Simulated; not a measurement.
```yaml
crystal:
  periodic: [false, false, false]
  atoms:
    - {symbol: Sn, position_ang: [-0.005989, 0.029753, 0.070828]}
    - {symbol: C, position_ang: [-0.274345, 0.066048, 2.195652]}
    - {symbol: C, position_ang: [0.744478, -0.152047, 3.014396]}
    - {symbol: H, position_ang: [-1.316363, 0.127959, 2.668532]}
    - {symbol: H, position_ang: [1.800822, -0.224462, 2.678955]}
    - {symbol: H, position_ang: [0.593763, -0.097136, 4.136298]}
    - {symbol: N, position_ang: [2.024973, 0.252373, -0.165351]}
    - {symbol: C, position_ang: [2.675752, -0.125877, -1.384670]}
    - {symbol: C, position_ang: [2.441265, 0.930882, -2.522506]}
    - {symbol: H, position_ang: [2.386082, 1.204503, 0.247458]}
    - {symbol: H, position_ang: [3.691074, -0.227173, -1.237775]}
    - {symbol: H, position_ang: [2.310796, -1.081425, -1.703049]}
    - {symbol: H, position_ang: [1.327134, 0.977193, -2.841328]}
    - {symbol: H, position_ang: [2.955021, 0.695587, -3.526707]}
    - {symbol: H, position_ang: [2.842552, 1.954486, -2.301422]}
    - {symbol: N, position_ang: [-1.236482, 1.356043, -0.949841]}
    - {symbol: C, position_ang: [-2.282142, 2.024206, -0.193196]}
    - {symbol: C, position_ang: [-1.800305, 3.205958, 0.610112]}
    - {symbol: H, position_ang: [-0.752316, 2.018533, -1.551911]}
    - {symbol: H, position_ang: [-3.006819, 2.534602, -0.958660]}
    - {symbol: H, position_ang: [-2.842004, 1.375907, 0.363637]}
    - {symbol: H, position_ang: [-1.103565, 2.805593, 1.431528]}
    - {symbol: H, position_ang: [-2.625311, 3.772666, 1.206282]}
    - {symbol: H, position_ang: [-1.213208, 3.978651, 0.051363]}
    - {symbol: N, position_ang: [-0.351863, -1.758517, -0.917305]}
    - {symbol: C, position_ang: [-0.262650, -3.056786, -0.246331]}
    - {symbol: C, position_ang: [-1.277396, -3.413925, 0.779244]}
    - {symbol: H, position_ang: [-1.201081, -1.713018, -1.410775]}
    - {symbol: H, position_ang: [-0.098755, -3.872912, -0.988593]}
    - {symbol: H, position_ang: [0.772490, -3.080880, 0.356404]}
    - {symbol: H, position_ang: [-1.445668, -2.604590, 1.560347]}
    - {symbol: H, position_ang: [-1.217124, -4.393816, 1.234211]}
    - {symbol: H, position_ang: [-2.342534, -3.398605, 0.167973]}
basis:
  gaussian: {orbitals: def2-SVPD, fitting: {mean_field: def2-universal-jkfit}, point_charges: [{charge: 1.00, position_ang: [8.536, 0.719, 0.349]}]}
hamiltonian: {xc: {name: r2SCAN}, dispersion: d3bj}
scf: {omitted_lower_state_checks: [starts]}
```

```sh
$ dft run in.yaml --threads 2 --pin off --events-out ev --progress --plain --max-ram 32768MiB --backend cuda --devices 0, --max-vram 18GiB
```

Output, abridged:

```
Warning: the engine holds no damping parameters fitted to this dispersion correction and functional, so the run takes those fitted to r2scan beside the three-body term, which d3bj leaves out (hamiltonian.dispersion, under Limitations)
Functional definition: r2SCAN
1427 factors; integrals over basis functions are off by at most 3.0e-1 eV
mean field evaluation 1: about -18890.5951 eV, gradient 1.2e2 eV
mean field evaluation 2: about -18826.4804 eV, gradient 1.9e2 eV
mean field evaluation 4: about -18922.6205 eV, gradient 1.6e1 eV
mean field evaluation 8: about -18923.2500 eV, gradient 5.2e-1 eV
mean field evaluation 16: about -18923.2626 eV, gradient 1.4e-3 eV
mean field -18923.26262068 eV, -695.4170746618 hartree, gradient 8.0e-5 eV, S^2 0.000000; 0 other end points of the search recorded, 0 dependent functions left out
reference -18923.26264481 eV, -695.4170755488 hartree; 56, 56 occupied and 364, 364 virtual orbitals, 1427 factors
Total energy: -18923.56573134 eV, -695.4282137732 hartree
Checks for a lower state left out: starts
```

Hardware: 2 threads of AMD EPYC 7R13 on a shared host and a share (18 GiB) of an NVIDIA H100 80GB HBM3. Wall time 4.1 s, peak host memory 0.89 GiB.

In the def2 sets Sn takes a core potential; there is no spin–orbit coupling.
